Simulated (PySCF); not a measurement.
## AtCl at PBE0

Computed with PBE0; basis At cc-pVTZ-PP with ECP60, Cl cc-pV(T+d)Z; scalar-relativistic core potentials; PySCF 2.14.

- state: ¹Σ⁺ (singlet), closed shell
- bond length: 2.410 Å
- harmonic wavenumber: 370 cm⁻¹
- force constant: 2.42 mdyn/Å
- rotational constant Be: 0.09680 cm⁻¹
- anharmonicity ωexe: 1.10 cm⁻¹
- vibration–rotation constant αe: 0.000375 cm⁻¹
- well depth De to At + Cl: 53.5 kcal/mol
- dissociation energy D0: 53.0 kcal/mol
- HOMO–LUMO gap: 3.97 eV
- bond order (Mayer): 1.03
- dipole moment (positive dipole means At(−)Cl(+)): -1.80 D

Spin–orbit coupling is left out, which matters for elements this heavy, above all for dissociation energies.
